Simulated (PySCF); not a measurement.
Q: Write a Z-matrix for `c1(F)cc2c(nco2)cc1` as optimised with GFN2-xTB.

A: 
Z-matrix in Å and degrees, rows numbered from 1:
```
F 
C   1  1.3474
C   2  1.3946  1  117.97
C   3  1.3788  2  120.59  1  -179.96
C   4  1.3890  3  117.39  2    -0.02
N   5  1.3774  4  131.83  3  -179.97
C   6  1.2821  5  104.75  4   179.93
O   7  1.3497  6  116.13  5     0.01
C   8  1.3546  7  104.11  6    -0.01
C   2  1.3815  1  118.21  3  -180.00
H   3  1.0784  2  118.44  1     0.05
H   4  1.0768  3  121.81  2   179.99
H   7  1.0724  6  125.79  5  -179.97
H  10  1.0769  2  121.92  1    -0.00
```

The 10 heavy atoms lie in one plane (0.000 Å rms). The C–N distances run from 1.282 Å (N6–C7, aromatic) to 1.377 Å (C5–N6, aromatic), a spread of 0.095 Å. The 5-membered ring C5–N6–C7–O8–C9 has internal angles of 104.1° to 116.1°; it is planar, 0.00 Å rms from its mean plane, widest ring torsion 0°. The 6-membered ring C2–C3–C4–C5–C9–C10 has internal angles of 114.9° to 123.8° (sum 720°, against 720° for a flat polygon); it is planar, 0.00 Å rms from its mean plane, widest ring torsion 0°.

Structure optimised with GFN2-xTB, isolated species.

Point group: Cs (tolerance 0.08 Å). No frequency check.

The numbers are calculated, not measured.

The PBE0/pcSseg-1 NMR shielding run behind this (14 atoms in its input) took 48 s on one thread (processor not recorded).
